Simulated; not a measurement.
Input file:

```yaml
crystal:
  periodic: [false, false, false]
  atoms:
    - { symbol: Si, position_ang: [-0.6641, 0.8856, 0.5656] }
    - { symbol: Si, position_ang: [0.6687, -1.3326, 0.7353] }
    - { symbol: F, position_ang: [-2.1445, 0.7369, -0.0535] }
    - { symbol: F, position_ang: [-0.1855, 2.4172, 0.3686] }
    - { symbol: H, position_ang: [-1.0137, 1.0095, 1.9812] }
    - { symbol: H, position_ang: [0.4858, -0.5295, -0.9515] }
    - { symbol: "N", position_ang: [0.0072, 0.616, -1.4362] }
    - { symbol: H, position_ang: [0.8365, -1.4526, 2.1801] }
    - { symbol: H, position_ang: [-0.0996, -2.5183, 0.3272] }
    - { symbol: H, position_ang: [2.0391, -1.5592, 0.221] }
    - { symbol: H, position_ang: [0.7562, 1.2139, -1.7692] }
    - { symbol: H, position_ang: [-0.6862, 0.513, -2.1687] }
magnetization:
  spin_polarized: true
basis:
  gaussian: { orbitals: STO-3G }
hamiltonian:
  xc: hf
md:
  timestep: 0.5
  n_steps: 150
  ensemble: nve
  temperature: 600.0
  initial_velocities: maxwell_boltzmann
  seed: 816676
```

Run as:

```bash
$ dft run input.yaml --threads 1 --pin off --max-ram 2048MiB --backend cpu --events-out ev --progress --plain --runs-dir out
```

Hardware: 1 thread of Arm Neoverse N1, with other jobs on the host.

Q: Roughly how long does this run take, and how much memory?

A: 4.2 min, with a peak of 0.11 GiB, for 151 ionic steps.
